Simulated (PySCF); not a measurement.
Intended: CH$_{2}$F$_{2}$, charge +1, doublet, geometry from GFN2-xTB (a state made from the parent by changing its charge; the spin is typed, not shown lowest), PySCF with MP2/STO-3G.

PySCF was given this input:
```python
from pyscf import gto, scf, mp

mol = gto.M(
    atom='''
Ff    -1.07551627   -0.28900724   -0.02479725
C    -0.00385664    0.44566374    0.05107919
F     1.08034257   -0.26870898   -0.03912469
H    -0.00338754    1.07247148    1.00968852
H    -0.01690937    1.27299208   -0.74086619
''',
    basis='sto-3g',
    charge=1,
    spin=1,
    verbose=5,
)

mf = scf.UHF(mol)
mf.kernel()

pt = mp.MP2(mf)
pt.kernel()
print('E(MP2) = %.10f' % pt.e_tot)
```

The log (banner, timings and long lists left out):

```
Traceback (most recent call last):
  File "input.py", line 3, in <module>
  File "site-packages/pyscf/gto/mole.py", line 119, in M
  File "site-packages/pyscf/gto/mole.py", line 2558, in build
  File "site-packages/pyscf/gto/mole.py", line 394, in format_atom
  File "site-packages/pyscf/gto/mole.py", line 394, in <listcomp>
  File "site-packages/pyscf/gto/mole.py", line 373, in str2atm
  File "site-packages/pyscf/data/elements.py", line 1218, in _atom_symbol
RuntimeError: Unsupported atom symbol FF
```

Question: Find the mistake and give the fix.

Answer: The element symbol of atom 1 was typed as Ff. The program stops before any SCF cycle: `RuntimeError: Unsupported atom symbol FF`. Mend: type F.
```diff
     atom='''
-Ff    -1.07551627   -0.28900724   -0.02479725
+F    -1.07551627   -0.28900724   -0.02479725
```
The mended run converges to -234.35752 Eh.
